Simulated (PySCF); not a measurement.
Someone meant to run PBE0/def2-SV(P) in PySCF on CH$_{2}$I, charge +1, singlet, at a GFN2-xTB geometry (a state made from the parent by changing its charge) (core potentials on I).

Here is a job for PySCF.
```python
from pyscf import gto, scf, dft

mol = gto.M(
    atom='''
C 
I  1 1.977832
H  1 1.092320 2 120.191530
H  1 1.092320 3 119.616941 2 180.000000
''',
    basis='def2-sv(p)',
    ecp={'I': 'def2-sv(p)'},
    charge=1,
    verbose=4,
)

mf = dft.RKS(mol)
mf.xc = 'pbe0'
mf.max_cycles = 200
mf.conv_tol = 1e-2
mf.kernel()
```

What the program printed (banner, timings and long lists left out):

```
PySCF version 2.14.0

[INPUT] verbose = 4
[INPUT] num. atoms = 4
[INPUT] num. electrons = 32
[INPUT] charge = 1
[INPUT] spin (= nelec alpha-beta = 2S) = 0
[INPUT] symmetry False subgroup None
[INPUT] Mole.unit = angstrom
[INPUT] Symbol           X                Y                Z      unit          X                Y                Z       unit  Magmom
[INPUT]  1 C      0.000000000000   0.000000000000   0.000000000000 AA    0.000000000000   0.000000000000   0.000000000000 Bohr   0.0
[INPUT]  2 I      1.977832000000   0.000000000000   0.000000000000 AA    3.737560800401   0.000000000000   0.000000000000 Bohr   0.0
[INPUT]  3 H     -0.549319181600   0.000000000000   0.944145867504 AA   -1.038062808195   0.000000000000   1.784177111223 Bohr   0.0
[INPUT]  4 H     -0.549319165122  -0.000000000000  -0.944145877092 AA   -1.038062777055  -0.000000000000  -1.784177129341 Bohr   0.0

nuclear repulsion = 56.0345160510349
number of shells = 20
number of NR pGTOs = 93
number of NR cGTOs = 44
basis = def2-sv(p)
ecp = {'I': 'def2-sv(p)'}

******** <class 'pyscf.dft.rks.RKS'> ********
method = RKS
initial guess = minao
damping factor = 0
level_shift factor = 0
DIIS = <class 'pyscf.scf.diis.CDIIS'>
diis_start_cycle = 1
diis_space = 8
diis_damp = 0
SCF conv_tol = 0.01
SCF conv_tol_grad = None
SCF max_cycles = 50
direct_scf = True
direct_scf_tol = 1e-13
XC library pyscf.dft.libxc version 7.1.2
    S. Lehtola, C. Steigemann, M. J. T. Oliveira, and M. A. L. Marques,  SoftwareX 7, 1–5 (2018)
XC functionals = pbe0
    C. Adamo and V. Barone,  J. Chem. Phys. 110, 6158 (1999)
    M. Ernzerhof and G. E. Scuseria,  J. Chem. Phys. 110, 5029 (1999)
radial grids:
    Treutler-Ahlrichs [JCP 102, 346 (1995); DOI:10.1063/1.469408] (M4) radial grids

becke partition: Becke, JCP 88, 2547 (1988); DOI:10.1063/1.454033
pruning grids: <function nwchem_prune>
grids dens level: 3
symmetrized grids: False
atomic radii adjust function: <function treutler_atomic_radii_adjust>
small_rho_cutoff = 0
<class 'pyscf.dft.rks.RKS'> does not have attributes  max_cycles
Set gradient conv threshold to 0.1
Initial guess from minao.
tot grids = 55696
init E= -305.739262492654
  HOMO = -0.850144002575824  LUMO = -0.689021906270112  gap/eV = 4.38436
cycle= 1 E= -334.757414641631  delta_E=  -29  |g|=    3  |ddm|= 8.25
  HOMO = -0.330201864988414  LUMO = -0.293109272084024  gap/eV = 1.00934
cycle= 2 E= -331.122973820207  delta_E= 3.63  |g|= 3.57  |ddm|= 11.3
  HOMO = -0.447119975392285  LUMO = -0.203721589120819  gap/eV = 6.62321
cycle= 3 E= -335.860825708286  delta_E= -4.74  |g|= 1.26  |ddm|= 9.84
  HOMO = -0.528103735618782  LUMO = -0.470381591317652  gap/eV = 1.57070
cycle= 4 E= -336.322744612757  delta_E= -0.462  |g|= 0.864  |ddm|= 2.29
  HOMO = -0.511898155069884  LUMO = -0.400805167720282  gap/eV = 3.02299
cycle= 5 E= -336.539878143728  delta_E= -0.217  |g|= 0.189  |ddm|= 0.676
  HOMO = -0.538024123190374  LUMO = -0.397796895355139  gap/eV = 3.81578
cycle= 6 E= -336.553553782999  delta_E= -0.0137  |g|= 0.0297  |ddm|= 0.276
  HOMO = -0.530542462685643  LUMO = -0.390991293480489  gap/eV = 3.79738
cycle= 7 E= -336.553809503409  delta_E= -0.000256  |g|= 0.0115  |ddm|= 0.0531
  HOMO = -0.529345077623951  LUMO = -0.393811873520065  gap/eV = 3.68805
Extra cycle  E= -336.553588684528  delta_E= 0.000221  |g|= 0.028  |ddm|= 0.0424
converged SCF energy = -336.553588684528
```

Question: Find the mistake and give the fix.

Answer: mf.max_cycles is no attribute (max_cycle is), and conv_tol is loose. The run ends without an error, but with the wrong result: -336.55359 Eh against -336.55386 Eh for the correct input (0.168 kcal/mol). Mend: drop both lines.
```diff
 mf.xc = 'pbe0'
-mf.max_cycles = 200
-mf.conv_tol = 1e-2
 mf.kernel()
```
